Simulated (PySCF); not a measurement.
CH₄NO, charge +1, singlet, at a GFN2-xTB geometry.

Input for PySCF:
```python
from pyscf import gto, scf, dft, solvent

mol = gto.Mole()
mol.atom = '''
    N     1.10015826    0.21594037    0.04590724
    C    -0.01944171   -0.42853510   -0.01516889
    O    -1.18046723    0.07163301   -0.03900407
    H     1.14809919    1.23261013    0.08195815
    H     1.99027847   -0.27101640    0.06068226
    H    -0.00328106   -1.52044704   -0.05151387
    H    -1.27581631    1.04541719   -0.00943132
'''
mol.basis = '6-31g'
mol.charge = 1
mol.verbose = 4
mol.build()

mf = dft.RKS(mol)
mf.xc = 'm062x'
mf = mf.PCM()
mf.with_solvent.method = 'IEF-PCM'
mf.with_solvent.eps = 78.3553
mf.kernel()
```

Problem. What does this run give for the HOMO energy, Mulliken (on the basis functions themselves) charges in atom order, nuclear repulsion energy, number of basis functions, HOMO-LUMO gap?

Solution. 
```yaml
HOMO energy: -11.64 eV
Mulliken (on the basis functions themselves) charges in atom order: N1 -0.66, C2 0.45, O3 -0.52, H4 0.45, H5 0.46, H6 0.32, H7 0.50
nuclear_repulsion_energy: 79.1481 Eh
number_of_basis_functions: 35
HOMO-LUMO gap: 11.38 eV
```
